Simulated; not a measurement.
Problem. These are the eigenvalues of the occupied orbitals of an atom or ion with whole-number occupations (hartree). Method: scalar-relativistic Kohn-Sham, exchange-only LDA, spin-polarised, spherical densities, point nucleus; computed with a radial shooting solver on a logarithmic mesh with Libxc functionals.

| orbital | eigenvalue |
|---|---|
| 1s down | -4081.456 |
| 1s up | -4081.455 |
| 2s up | -788.7557 |
| 2s down | -788.7468 |
| 2p up | -666.4414 |
| 2p down | -666.4337 |
| 3s up | -226.3050 |
| 3s down | -226.1588 |
| 3p up | -192.1313 |
| 3p down | -191.9789 |
| 3d up | -161.6507 |
| 3d down | -161.5300 |
| 4s up | -83.71897 |
| 4s down | -83.50665 |
| 4p up | -72.23463 |
| 4p down | -72.03490 |
| 4d up | -60.51564 |
| 4d down | -60.31938 |
| 4f up | -48.25857 |
| 4f down | -48.03924 |

Which element is it, and in what charge state? The configuration may be excited. Open shells, if any, are filled with parallel spins first.

Solution. Z = 90, thorium, charge +33: Th33+ in [Kr] 4d10 4f11. The list shows which subshells hold electrons but not how many an open one holds; the 1s level, -4081.5 hartree, gives Z - s = 90.3 by -(Z - s)^2/2, which with screening and relativity narrows Z to a few neighbours, and the depths of the outer levels then fix element, charge and occupations together.

Run time: the run behind this took 0.22 s (wall time) on one thread (processor not recorded).
